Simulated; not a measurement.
Values are calculated unless marked as measured or tabulated.
Task: Coulomb parameter of the 4d shell of the silver ion Ag2+ in the model configuration [Kr] 4d8 5s1, as a second difference U = [E(n + 0.25) + E(n - 0.25) - 2 E(n)] / (0.25)^2 with all orbitals relaxed. "Bare": the charge of the atom changes with n. "Screened": the 5s shell takes up the change at fixed total charge, which measures U(4d,4d) + U(5s,5s) - 2 U(4d,5s). Code: a radial shooting solver on a logarithmic mesh with Libxc functionals. Model: scalar-relativistic Kohn-Sham, PBE, spin-unpolarised, spherical densities, finite nucleus; Fermi nuclear charge, rms radius 4.5454 fm. Estimate both.

Result: U(bare) = 14.530 eV, U(screened by 5s) = 2.435 eV, against the Slater integral F0(4d,4d) = 19.462 eV with frozen orbitals.

Time and hardware: 5 timed runs behind this took 0.1 s of wall time each, on one thread (processor not recorded).
